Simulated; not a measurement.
Results of a calculation; reference values are marked as such.
Cm53+, 43 electrons, occupied as [Kr] 4d7. Code: a radial shooting solver on a logarithmic mesh with Libxc functionals. Model: scalar-relativistic Kohn-Sham, PBEsol, spin-polarised, spherical densities, finite nucleus; open shells are filled with parallel spins first (spin-orbit coupling, left out, can overturn this in heavy ions); Fermi nuclear charge, rms radius 5.8153 fm.

Normalised radial functions P(r) = r R(r), r in bohr:

r,4s up,4p up,4p down
0.0007472,0.3057,0.0092,0.0092
0.0009424,0.3527,0.0133,0.0133
0.001198,0.4059,0.0195,0.0195
0.001523,0.4627,0.0284,0.0284
0.001936,0.5207,0.0414,0.0414
0.002461,0.5765,0.0602,0.0602
0.003104,0.6228,0.0861,0.0860
0.003946,0.6547,0.1239,0.1238
0.005016,0.6593,0.1767,0.1766
0.006377,0.6221,0.2491,0.2489
0.008042,0.5311,0.3417,0.3414
0.01022,0.3652,0.4633,0.4630
0.013,0.1184,0.6089,0.6084
0.01652,-0.2003,0.7661,0.7655
0.021,-0.5517,0.9063,0.9056
0.02649,-0.8467,0.9780,0.9772
0.03367,-0.9874,0.9164,0.9156
0.0428,-0.8293,0.6422,0.6415
0.05441,-0.3020,0.1214,0.1209
0.06862,0.4673,-0.5455,-0.5455
0.08724,1.2031,-1.1684,-1.1678
0.1109,1.3873,-1.3523,-1.3511
0.141,0.6797,-0.7938,-0.7921
0.1792,-0.7042,0.4200,0.4219
0.226,-1.9212,1.6403,1.6409
0.2873,-2.2643,2.1946,2.1937
0.3653,-1.6343,1.7826,1.7824
0.4643,-0.7424,0.9255,0.9271
0.5856,-0.2118,0.3079,0.3095
0.7444,-0.0315,0.0554,0.0560
0.9464,-0.0022,0.0048,0.0049

4s up: eigenvalue -4037.6 eV, 3 radial nodes at r = 0.0143, 0.0599, 0.160 bohr, <r> = 0.279 bohr, 90 % of the charge inside 0.396 bohr. 4p up: eigenvalue -3595.1 eV, 2 radial nodes at r = 0.0569, 0.166 bohr, <r> = 0.295 bohr, 90 % of the charge inside 0.421 bohr. 4p down: eigenvalue -3585.1 eV, 2 radial nodes at r = 0.0569, 0.166 bohr, <r> = 0.295 bohr, 90 % of the charge inside 0.422 bohr.

Run time: the calculation behind this needed 0.19 s on one thread (processor not recorded).
